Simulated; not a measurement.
C₂₂H₆₁O₂₀Sn₁₂⁺ (relaxed from a model of [(RSn)12O14(OH)6]2+, R = Et, whose bonding it doesn't keep). Total charge 1; singlet. Geometry PBE-D4/def2-SVP; atoms count from 1.

Cartesian coordinates in Å:
```
Sn 3.053 1.827 -2.574
Sn 2.098 -2.095 -2.229
Sn 3.621 -0.720 0.524
Sn -1.129 -2.519 -1.785
Sn 1.487 -0.170 2.961
Sn 0.025 3.066 -1.513
Sn 1.686 2.655 1.271
Sn -0.796 0.420 -3.245
Sn 0.840 -2.611 0.850
Sn -2.100 -1.177 1.764
Sn -1.551 2.170 1.922
Sn -3.067 0.797 -0.825
O 1.721 -1.023 -0.417
O 1.987 2.744 -0.787
O 0.812 1.692 -2.935
O 0.189 -1.418 -3.042
O 0.736 -3.377 -1.220
O 2.792 0.936 1.690
O 2.523 -1.761 2.022
O -2.194 -0.711 -2.099
O -1.250 -2.417 0.271
O 0.411 1.647 2.639
O -0.084 -1.372 2.396
O -0.271 3.214 0.552
O -1.671 1.933 -1.994
O -1.551 0.515 0.617
O 2.952 -0.330 -3.176
O 4.175 0.793 -0.933
O 3.876 -2.342 -0.937
O -2.457 0.551 3.093
O -3.871 -0.734 0.517
O -3.315 2.426 0.622
C 2.751 -3.423 -3.828
C 4.258 -3.432 -4.064
C 5.599 -0.815 1.435
C 6.176 0.553 1.790
C -2.306 -4.115 -2.644
C -2.086 -5.427 -1.893
C 2.010 -0.025 5.054
C 2.436 1.393 5.432
C -0.251 4.985 -2.474
C -0.807 4.827 -3.887
C 2.569 4.417 2.164
C 2.175 5.685 1.410
C -1.573 0.516 -5.263
C -2.322 -0.760 -5.645
C 0.982 -4.574 1.767
C 1.126 -4.506 3.281
C -3.083 -2.644 3.026
C -4.444 -2.191 3.546
C -2.046 3.783 3.291
C -3.490 3.740 3.779
C -4.876 1.147 -1.977
C -5.571 -0.139 -2.411
H 2.593 -0.350 -4.086
H 4.584 1.499 -0.394
H 4.748 -2.459 -1.360
H -2.216 0.470 4.035
H -4.352 -1.484 0.119
H -3.625 3.308 0.345
H 2.355 -4.418 -3.542
H 2.185 -3.084 -4.720
H 4.524 -4.056 -4.943
H 4.653 -2.412 -4.250
H 4.806 -3.857 -3.198
H 5.443 -1.451 2.329
H 6.248 -1.375 0.732
H 7.139 0.453 2.336
H 6.391 1.160 0.885
H 5.487 1.138 2.434
H -3.359 -3.768 -2.624
H -1.995 -4.173 -3.707
H -2.660 -6.251 -2.365
H -1.017 -5.718 -1.885
H -2.415 -5.356 -0.836
H 1.118 -0.368 5.618
H 2.812 -0.775 5.208
H 2.688 1.453 6.512
H 3.334 1.719 4.866
H 1.631 2.129 5.233
H -0.921 5.566 -1.809
H 0.744 5.476 -2.456
H -0.945 5.816 -4.371
H -0.128 4.234 -4.532
H -1.792 4.316 -3.884
H 2.227 4.418 3.219
H 3.665 4.243 2.170
H 2.625 6.582 1.883
H 2.519 5.658 0.356
H 1.076 5.830 1.396
H -2.219 1.417 -5.289
H -0.700 0.712 -5.919
H -2.711 -0.694 -6.682
H -1.663 -1.652 -5.594
H -3.187 -0.947 -4.976
H 0.067 -5.102 1.430
H 1.848 -5.057 1.273
H 1.216 -5.523 3.718
H 2.031 -3.933 3.568
H 0.255 -4.015 3.759
H -3.142 -3.557 2.400
H -2.358 -2.851 3.839
H -4.910 -2.974 4.181
H -4.366 -1.267 4.153
H -5.146 -1.966 2.718
H -1.310 3.689 4.115
H -1.805 4.712 2.735
H -3.702 4.580 4.474
H -4.211 3.809 2.939
H -3.716 2.796 4.312
H -5.522 1.783 -1.338
H -4.540 1.758 -2.839
H -6.451 0.078 -3.052
H -4.890 -0.798 -2.987
H -5.946 -0.717 -1.541
```

In the def2 sets Sn takes a core potential; there is no spin–orbit coupling. Single mean-field runs in def2-SVP are fitted with def2-universal-jkfit.

(1) Estimate the Mulliken populations of the heavy atoms from the PBE0/def2-SVP orbitals of the program.

(2) And the Mayer bond orders between bonded heavy atoms (over 0.3, the first 40 of 76)?

Answers

(1) 
```tsv
atom	charge (e)
Sn1	0.88
Sn2	1.20
Sn3	1.21
Sn4	1.16
Sn5	1.17
Sn6	1.18
Sn7	1.17
Sn8	1.17
Sn9	1.23
Sn10	1.26
Sn11	1.24
Sn12	1.24
O13	-0.75
O14	-0.76
O15	-0.76
O16	-0.75
O17	-0.73
O18	-0.76
O19	-0.73
O20	-0.76
O21	-0.77
O22	-0.76
O23	-0.77
O24	-0.76
O25	-0.76
O26	-0.77
O27	-0.54
O28	-0.55
O29	-0.54
O30	-0.54
O31	-0.54
O32	-0.54
C33	-0.33
C34	-0.11
C35	-0.32
C36	-0.13
C37	-0.32
C38	-0.10
C39	-0.32
C40	-0.11
C41	-0.33
C42	-0.11
C43	-0.33
C44	-0.11
C45	-0.33
C46	-0.11
C47	-0.33
C48	-0.10
C49	-0.34
C50	-0.08
C51	-0.33
C52	-0.08
C53	-0.31
C54	-0.12
```
Mulliken values and Mayer orders depend strongly on the basis.

(2) Sn1–O14 0.41 (2.27 Å); Sn1–O15 0.41 (2.27 Å); Sn1–O27 0.46 (2.24 Å); Sn1–O28 0.46 (2.24 Å); Sn2–O13 0.52 (2.14 Å); Sn2–O16 0.49 (2.18 Å); Sn2–O17 0.60 (2.13 Å); Sn2–O27 0.53 (2.18 Å); Sn2–O29 0.50 (2.21 Å); Sn2–C33 0.88 (2.18 Å); Sn3–O13 0.51 (2.14 Å); Sn3–O18 0.47 (2.19 Å); Sn3–O19 0.60 (2.13 Å); Sn3–O28 0.55 (2.17 Å); Sn3–O29 0.51 (2.20 Å); Sn3–C35 0.87 (2.18 Å); Sn4–O16 0.59 (2.13 Å); Sn4–O17 0.64 (2.13 Å); Sn4–O20 0.61 (2.12 Å); Sn4–O21 0.67 (2.06 Å); Sn4–C37 0.92 (2.16 Å); Sn5–O18 0.59 (2.13 Å); Sn5–O19 0.65 (2.12 Å); Sn5–O22 0.58 (2.14 Å); Sn5–O23 0.68 (2.06 Å); Sn5–C39 0.92 (2.16 Å); Sn6–O14 0.63 (2.12 Å); Sn6–O15 0.61 (2.13 Å); Sn6–O24 0.65 (2.09 Å); Sn6–O25 0.63 (2.10 Å); Sn6–C41 0.91 (2.16 Å); Sn7–O14 0.70 (2.08 Å); Sn7–O18 0.67 (2.09 Å); Sn7–O22 0.61 (2.12 Å); Sn7–O24 0.55 (2.16 Å); Sn7–C43 0.91 (2.16 Å); Sn8–O15 0.71 (2.07 Å); Sn8–O16 0.66 (2.10 Å); Sn8–O20 0.59 (2.13 Å); Sn8–O25 0.56 (2.15 Å).
